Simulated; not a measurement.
Bi3+, configuration [Xe] 4f14 5d9 6s2 6p1 (not the ground configuration). All-electron calculation, scalar-relativistic Kohn-Sham, exchange-only B88, spin-polarised, spherical densities, point nucleus; open shells are filled with parallel spins first (spin-orbit coupling, left out, can overturn this in heavy ions). Program: a radial shooting solver on a logarithmic mesh with Libxc functionals.

Local quantities along the radius. ELF = 1/(1 + alpha^2) is the electron localisation function; alpha = (tau - tau_W)/tau_unif compares the Pauli kinetic energy density with that of the uniform gas (summed over spins); -r V(r) is the screened charge that the Kohn-Sham potential of spin up presents (atomic units). tau is taken from the large components.

r (bohr)    ELF    alpha  -r V(r)
0.00173   0.999  0.02764    82.09
0.002345  0.999  0.03338    81.75
0.003153  0.998  0.04261    81.30
0.004273  0.996  0.05932    80.68
0.005745  0.992  0.09031    79.90
0.007785  0.976   0.1574    78.85
0.01047   0.913   0.3084    77.53
0.01419   0.690   0.6710    75.81
0.01907   0.392    1.245    73.69
0.02585   0.362    1.326    70.97
0.03475   0.598   0.8207    67.78
0.0471    0.743   0.5887    63.78
0.06332   0.592   0.8301    59.17
0.08582   0.349    1.367    53.68
0.1154    0.563   0.8811    47.77
0.1564    0.703   0.6498    41.16
0.2102    0.359    1.337    34.41
0.2849    0.459    1.085    27.49
0.3831    0.718   0.6273    21.13
0.5192    0.487    1.026    15.59
0.698     0.352    1.355    11.41
0.946     0.646   0.7403    8.217
1.272     0.538   0.9268    5.993
1.724     0.376    1.289    4.654
2.318     0.440    1.128    3.998
3.141     0.389    1.253    3.611
4.223     0.085    3.272    3.374
5.723     0.002    21.32    3.226

On this mesh the ELF has minima near r = 0.022, 0.086, 0.24, 0.60, 1.7 bohr, which separate the shells, and maxima near 0.047 (0.74), 0.16 (0.70), 0.38 (0.72), 0.95 (0.65), 2.7 (0.46).

Time and hardware: the calculation behind this needed 0.43 s on one thread of Arm Neoverse N1. The host was shared with other jobs, which can slow a run.
